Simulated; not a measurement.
Reactions of CH6BN, SMILES `BNC`.

Computed with an electronic-structure code on PBE0-D4/def2-TZVP structures; ΔE is electronic, products minus reactants. CBS: MP2 limit from def2 TZ/QZ plus the TZ coupled-cluster correction, frozen cores. This one scheme is used for every species, atoms too. Functionals use def2-TZVPP. Open shells (•) are unrestricted, without spin–orbit coupling. Spin–orbit coupling would lower the free atoms: a little for Cl. Bonds to Br, Ga, Ge are less sure, by a few kJ/mol each and by 10 to 20 or more in all where they break to atoms, as the def2 sets lack core-valence functions. Scalar relativity is left out up to krypton. One conformer a species, not always the lowest. Close contacts that the SMILES don't draw, and that count in the energies: Cl···Al 2.57 Å in `O[Si](F)([AlH2])CCl`.

```json
{"reaction": "`BNC` + H• → `B[N]C`• + H₂", "r2SCAN-D4 (kcal/mol)": "-0.9", "PBE-D4 (kcal/mol)": "1.7"}
{"reaction": "`BNC` + `FC(F)(F)CBr` → `CNBCBr` + `FC(F)F`", "r2SCAN-D4 (kcal/mol)": "-7.5", "PBE-D4 (kcal/mol)": "-8.7"}
{"reaction": "`BNC` + `BN/C=[N]/[GeH3]` → `BNBNC` + `C=[N][GeH3]`", "r2SCAN-D4 (kcal/mol)": "-15.4", "PBE-D4 (kcal/mol)": "-14.9"}
{"reaction": "`BNC` + Cl• → `B[N]C`• + HCl", "r2SCAN-D4 (kcal/mol)": "0.6", "PBE-D4 (kcal/mol)": "0.1"}
{"reaction": "`BNC` + `[CH3]`• → `B[N]C`• + CH₄", "r2SCAN-D4 (kcal/mol)": "-1.3", "PBE-D4 (kcal/mol)": "-3.9"}
{"reaction": "`BNC` + `O[Si](F)([AlH2])CCl` → `CN[BH][AlH2]` + `O[SiH](F)CCl`", "r2SCAN-D4 (kcal/mol)": "10.1", "PBE-D4 (kcal/mol)": "11.4"}
{"reaction": "`BNC` + `CC[O][GaH2]` → `[BH2][GaH][O]CC` + CH₃NH₂", "r2SCAN-D4 (kcal/mol)": "41.1", "PBE-D4 (kcal/mol)": "40.7"}
{"reaction": "`BNC` + `N=C(O)Cl` → `BOC(=N)Cl` + CH₃NH₂", "r2SCAN-D4 (kcal/mol)": "15.6", "PBE-D4 (kcal/mol)": "16.2"}
{"reaction": "`BNC` + `C=C(O)Br` → `C=C(Br)OC` + `BN`", "r2SCAN-D4 (kcal/mol)": "2.0", "PBE-D4 (kcal/mol)": "2.5"}
{"reaction": "`BNC` + `O[Si](O)(O)O` → `BO[Si](O)(O)O` + CH₃NH₂", "r2SCAN-D4 (kcal/mol)": "7.3", "PBE-D4 (kcal/mol)": "8.5"}
```

Give the CCSD(T)/CBS values in the same order. (Estimate.)

The calculation gave: 6.6, -8.1, -17.4, 9.0, 3.9, 9.2, 38.9, 13.3, 2.3, 6.9 kcal/mol.

Largest T1 diagnostic: 0.024, for `B[N]C`•.

Wall times of runs on species here (2 to 13 atoms): PBE-D4/def2-TZVPP single point (25 runs), 0.1 to 10 s each on 2 to 4 threads, plus one NVIDIA H100 GPU for one of the runs; r2SCAN-D4/def2-TZVPP single point (25 runs), 0.2 to 15 s each on 2 to 4 threads, plus one NVIDIA H100 GPU for one of the runs; PBE0-D4/def2-TZVP relaxation (25 runs), 0.15 s to 2 min each on 2 to 4 threads, plus one NVIDIA H100 GPU for one of the runs; PBE0-D4/def2-TZVP vibrational analysis (22 runs), 0.15 s to 11 min each on 2 to 4 threads. They ran on various AMD EPYC, Arm Neoverse and Intel Xeon processors (where recorded). Some hosts and some GPUs were shared, and the program was a development build.
